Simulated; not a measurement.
Values are calculated unless marked as measured or tabulated.
Species: In4+. Configuration: [Ar] 3d10 4s2 4p4 4d9 5d2 (not the ground configuration). Code: a radial shooting solver on a logarithmic mesh with Libxc functionals. Model: non-relativistic Kohn-Sham, AM05, spin-polarised, spherical densities, point nucleus; open shells are filled with parallel spins first (spin-orbit coupling, left out, can overturn this in heavy ions); relativity is left out, which matters for an element this heavy.

Unscreened Slater integrals over Kohn-Sham orbitals (hartree). They are taken over the spin-up orbitals. Empty in this configuration: 5s.

integral,value
"F0(5d,5d)",0.32307
"F2(5d,5d)",0.17619
"F4(5d,5d)",0.12086
"F0(5d,4d)",0.40926
"F2(5d,4d)",0.099568
"F4(5d,4d)",0.045529
"G0(5d,4d)",0.025119
"G2(5d,4d)",0.030610
"G4(5d,4d)",0.025189
"F0(5d,4p)",0.41538
"F2(5d,4p)",0.088719
"G1(5d,4p)",0.034334
"G3(5d,4p)",0.027178
"F0(5d,4s)",0.41755
"G2(5d,4s)",0.032595
"F0(5d,5s)",0.36578
"G2(5d,5s)",0.14429
"F0(4d,4d)",0.87359
"F2(4d,4d)",0.44573
"F4(4d,4d)",0.29667
"F0(4d,4p)",0.92884
"F2(4d,4p)",0.47561
"G1(4d,4p)",0.60529
"G3(4d,4p)",0.37609
"F0(4d,4s)",0.94797
"G2(4d,4s)",0.46388
"F0(4d,5s)",0.54202
"G2(4d,5s)",0.067501
"F0(4p,4p)",0.99661
"F2(4p,4p)",0.52528
"F0(4p,4s)",1.0203
"G1(4p,4s)",0.69853
"F0(4p,5s)",0.55304
"G1(4p,5s)",0.043134
"F0(4s,4s)",1.0461
"F0(4s,5s)",0.55663
"G0(4s,5s)",0.030411
"F0(5s,5s)",0.44768

Derived for the open shells (J is the average intra-shell exchange parameter used in DFT+U). 4p: J = F2/5 = 0.1051 hartree. 4d: Racah B = F2/49 - 5 F4/441 = 0.005733 hartree, C = 35 F4/441 = 0.02355 hartree, C/B = 4.11, F4/F2 = 0.666, J = (F2 + F4)/14 = 0.05303 hartree. 5d: Racah B = F2/49 - 5 F4/441 = 0.002225 hartree, C = 35 F4/441 = 0.009592 hartree, C/B = 4.31, F4/F2 = 0.686, J = (F2 + F4)/14 = 0.02122 hartree.

Time and hardware: the calculation behind this took 0.14 s of wall time on one thread (processor not recorded).
